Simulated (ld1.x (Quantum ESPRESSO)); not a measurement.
**Pseudopotential generation for copper (Cu): TM, LDA (PZ), scalar-relativistic.**

```
Element                 : Cu
Generator               : ld1.x (Quantum ESPRESSO) 7.5
Type                    : norm-conserving Troullier–Martins (Kleinman–Bylander form)
Functional              : LDA (PZ)
Relativity              : scalar-relativistic
Frozen core             : [Ne] 3s2
Valence charge          : 17
Reference configuration : 3p6 3d9 4s0 4p0 (charge +2)
Partial waves           : 3p (bound): rc 1.05 bohr; 3d (bound): rc 1.40 bohr; 4f channel at 0.25 Ry: rc 1.80 bohr; 4s (bound, empty): rc 1.80 bohr
Local potential         : the s channel
Core correction         : a·sin(br)/r model core inside 0.80 bohr
```

All-electron outer shells of the reference configuration (LDA (PZ), scalar-relativistic, ld1.x):

```csv
shell,level (eV),outermost node (bohr),outermost maximum (bohr)
3s,-139.79,0.29,0.61
3p,-97.57,0.26,0.62
3d,-29.98,–,0.60
4s,-22.55,0.88,1.93
4p,-15.39,0.95,2.30
```

(1) Estimate the cutoffs (Ry, on a coarse ladder) from which the occupation-weighted sum of valence levels, in a spherical-Bessel basis at the reference potential, stays within 10 and 1 mRy of its value at 400 Ry.

(2) What does a ghost test show?

(3) Which valence shell sets the plane-wave cutoff?

(4) Tests: 3p6 3d10 4s1 4p0; 3p6 3d10 4s0 4p0; 3p6 3d8 4s0 4p0; 3p6 3d7 4s0 4p0; 3p6 3d9 4s1 4p1; 3p6 3d9 4s2 4p0; 3p6 3d10 4s0.5 4p0. Which has the largest error in its energy relative to the reference configuration, and how large is it?

Answers

(1) 140 Ry and 260 Ry.

(2) No extra level below or beside the all-electron valence levels (p, d, f, s tested).

(3) 3d: its level needs 140 Ry to come within 1 mRy, against 100 Ry for 3p.

(4) 3p6 3d7 4s0 4p0, with -1255 meV (all-electron minus pseudo) on +99.39 eV.

The calculation behind this needed 2.3 s of wall time on one thread (processor not recorded).
